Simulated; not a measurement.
Values are calculated unless marked as measured or tabulated.
All-electron atom: Zr II in [Kr] 4d2 5p1 (not the ground configuration).

Code: a radial shooting solver on a logarithmic mesh with Libxc functionals. Model: scalar-relativistic Kohn-Sham, revPBE, spin-polarised, spherical densities, point nucleus; open shells are filled with parallel spins first (spin-orbit coupling, left out, can overturn this in heavy ions).

Energy parts (hartree):
| part | energy |
|---|---|
| total | -3598.36891 |
| kinetic | 3699.96189 |
| electron-nucleus | -8653.33320 |
| Hartree | 1468.94804 |
| exchange-correlation | -113.94565 |

Orbitals (lengths in bohr, moments of r in powers of bohr; r(90%) holds 90 % of the orbital's charge):
| orbital | occ. | eigenvalue (hartree) | <r^4> | r(90%) | <r^2> |
|---|---|---|---|---|---|
| 1s up | 1 | -655.3788 | 8.869e-06 | 0.0664 | 0.001852 |
| 1s down | 1 | -655.3787 | 8.869e-06 | 0.0664 | 0.001852 |
| 2s up | 1 | -91.05415 | 0.001673 | 0.251 | 0.03116 |
| 2s down | 1 | -91.04814 | 0.001673 | 0.251 | 0.03116 |
| 2p up | 3 | -81.21683 | 0.001202 | 0.231 | 0.02455 |
| 2p down | 3 | -81.21227 | 0.001202 | 0.231 | 0.02455 |
| 3s up | 1 | -15.16139 | 0.09038 | 0.678 | 0.2409 |
| 3s down | 1 | -15.15807 | 0.09035 | 0.678 | 0.2409 |
| 3p up | 3 | -11.95713 | 0.1019 | 0.700 | 0.2488 |
| 3p down | 3 | -11.95340 | 0.1018 | 0.700 | 0.2487 |
| 3d up | 5 | -6.70296 | 0.1217 | 0.728 | 0.2477 |
| 3d down | 5 | -6.69716 | 0.1213 | 0.727 | 0.2475 |
| 4s up | 1 | -2.30322 | 4.282 | 1.77 | 1.677 |
| 4s down | 1 | -2.26235 | 4.180 | 1.76 | 1.658 |
| 4p up | 3 | -1.49643 | 7.409 | 2.04 | 2.152 |
| 4p down | 3 | -1.44804 | 7.203 | 2.02 | 2.121 |
| 4d up | 2 | -0.42337 | 54.54 | 3.35 | 5.281 |
| 4d down | 0 | -0.36177 | 52.33 | 3.33 | 5.191 |
| 5s up | 0 | -0.40659 | 242.9 | 4.88 | 12.72 |
| 5p up | 1 | -0.26446 | 578.7 | 6.07 | 19.46 |

The highest occupied level is 5p up at -7.196 eV. The configuration is held as typed, so some empty levels lie below it. Spin moment in Bohr magnetons: 3. Summed over all electrons, <r^2> = 50.84 bohr^2, which gives a Langevin (diamagnetic) susceptibility term of -40.3 x 10^-6 cm^3/mol.

The run behind this took 0.27 s on one thread (processor not recorded).
